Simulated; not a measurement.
Results at the PBE0-D4/def2-TZVP geometry: LUMO energy (PBE0/def2-TZVPP) -2.43 eV; HOMO energy (ωB97M-V/def2-TZVPP) -12.01 eV; HOMO–LUMO gap (PBE0/def2-TZVPP) 7.31 eV.

(1) Which molecule gave them?
A. `CCB(O)O`
B. `CB(N)S`
C. `FC(F)(F)B(Cl)Cl`
D. `CB(C)C`

## Answers

(1) C. The others give `CB(N)S`: 0.52, -9.27, 7.58; `CCB(O)O`: 0.68, -11.08, 9.43; `CB(C)C`: -0.10, -10.82, 8.39.

Wall times of runs on species here: PBE0-D4/def2-TZVP vibrational analysis (4 runs), 69 s to 4.5 min each. They ran on 2 to 4 threads of various Arm Neoverse and Intel Xeon processors (where recorded). Some shared hosts; development build.
